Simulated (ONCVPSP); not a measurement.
# Which change was made? (Fr, ONCV)

- Element: Fr
- Generator: ONCVPSP 4.0.1
- Type: optimised norm-conserving Vanderbilt (ONCV)
- Functional: PBE
- Relativity: fully relativistic
- Frozen core: [Xe] 4f14 5d10
- Valence charge: 9
- Reference configuration: 6s2 6p6 7s0.5 (charge +0.5)
- Partial waves: 6s+7s: rc 3.35 bohr, ncon 4, nbas 7, qcut 3.9 1/bohr, 2 projectors; 6p: rc 3.45 bohr, ncon 4, nbas 8, qcut 4.7 1/bohr, 2 projectors, debl 3.3 Ha; d scattering state at 0.07 Ha: rc 2.65 bohr, ncon 4, nbas 8, qcut 3.2 1/bohr, 3 projectors, debl 3.5 Ha
- Local potential: polynomial inside 2.25 bohr (lpopt 5, dvloc0 6 Ha)
- Core correction: Teter function, fcfact 6, rcfact 1.6

Open shells are filled in proportion to 2j + 1.

In the d channel the program set the typed energies aside and used 0.050, 3.550, 7.050 Ha (j = l + 1/2; the other j can differ).

Cutoffs, loose and tight: the cutoffs (Ha) at which the residual kinetic energy of the hardest occupied pseudo-wave falls to 1 and 0.1 mHa per electron. They do not see the model core or the augmentation charge, which bear on the density cutoff. Test errors are all-electron minus pseudo excitation energies from the reference, over the configurations 6s2 6p6 7s1; 6s2 6p6 7s0; 6s2 6p6 7s0 7p1; 6s2 6p5 7s1; variants that change the core or the reference have their own tests.

The base gives: outcome: generated, projector energies reset by the program; cutoff, loose: 4.0 Ha; cutoff, tight: 6.2 Ha; bound ghosts: none; GHOST(+) flags above zero: none; largest test error (meV): -59.

**Question.** After one change the result is: outcome: generated; cutoff, loose: 4.0 Ha; cutoff, tight: 6.2 Ha; bound ghosts: none; GHOST(+) flags above zero: none; largest test error (meV): -288. Which change was it?
A. p: rc 2.52
B. all radii but the core radius scaled by about 0.89 (s 2.98, p 3.08, d 2.36 bohr); local potential polynomial inside 2.00 bohr (lpopt 5, dvloc0 6 Ha)
C. core correction Teter function, fcfact 6, rcfact 1.82
D. reference 6s2 6p6 7s1

**Answer.** D. The others give: all radii but the core radius scaled by about 0.89 (s 2.98, p 3.08, d 2.36 bohr); local potential polynomial inside 2.00 bohr (lpopt 5, dvloc0 6 Ha) → outcome: generated; cutoff, loose: 5.7 Ha; cutoff, tight: 7.6 Ha; bound ghosts: none; GHOST(+) flags above zero: d5/2, d3/2; largest test error (meV): -51 | core correction Teter function, fcfact 6, rcfact 1.82 → outcome: generated, projector energies reset by the program; cutoff, loose: 4.0 Ha; cutoff, tight: 6.2 Ha; bound ghosts: none; GHOST(+) flags above zero: none; largest test error (meV): -87 | p: rc 2.52 → outcome: generated, projector energies reset by the program; cutoff, loose: 7.8 Ha; cutoff, tight: 9.5 Ha; bound ghosts: none; GHOST(+) flags above zero: none; largest test error (meV): -43.

Time and hardware: 5 timed runs behind this took 6 to 6.5 s of wall time each (median 6.4 s), on one thread (processor not recorded).
